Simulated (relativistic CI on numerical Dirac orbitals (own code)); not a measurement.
**Fl¹²⁺: q coefficients and field-shift factors**

Method of calculation: Dirac-Coulomb-Breit CI, separate exchange-only KLI orbitals for each configuration, derivatives by finite differences, unscaled Slater integrals, QED left out (own radial code, finite nucleus).

Configuration list (outside the closed core [Xe] 4f14 5d10 5f14 6s2): 6p6 6d2, 6p6 6d 7s, 6p6 7s2, 6p6 6d 6f, 6p5 6d3, 6p6 6d 7p, 6p6 7s 7p, 6p6 6f2. Levels of other configurations are missing.

With x = (α/α₀)² − 1 an excitation energy changes as ω = ω₀ + qx; K = 2q/ω₀ is the relative enhancement. Terms are leading LS components, so labels can repeat. The field-shift factor is F = δν/δ⟨r²⟩ for the transition from the lowest level.

Lowest level 6p6 6d2 3F_2.

```tsv
Level	ω₀ (cm⁻¹)	q (cm⁻¹)	F (GHz/fm²)
6p6 6d2 3P_0	24418	2463	6.5
6p6 6d2 3F_3	46867	42560	59.5
6p6 6d2 3P_2	58201	40290	76.1
6p6 6d2 3P_1	62391	42480	62.6
6p6 6d2 1G_4	62707	44300	65.3
6p6 6d2 3F_4	104130	82950	125
6p6 6d2 3P_2	110581	80420	162
6p6 6d2 1S_0	137968	78110	162
6p6 6d 7s 3D_1	217133	-364700	3280
6p6 6d 7s 3D_2	222540	-357000	3220
6p6 6d 7s 3D_3	268048	-323200	3350
6p6 6d 7s 1D_2	280142	-306500	3200
6p6 6d 7p 3F°_2	348994	-320300	943
```

At this charge energies of transitions that change n are usually good to better than 1 %, and those within a shell (Δn = 0) to a few per cent. Terms inside the open d or f shell come out 10 to 20 % too wide with unscaled integrals. Levels and lines within the n = 5 or 6 shells can be off by up to 10 % or somewhat more, and those that change n by about 2 %, since core polarisation is missing.

Question: Which transition from the lowest level has the largest |K|?

Answer: 6p6 6d 7s 3D_1 at 217133 cm⁻¹, K = -3.36.
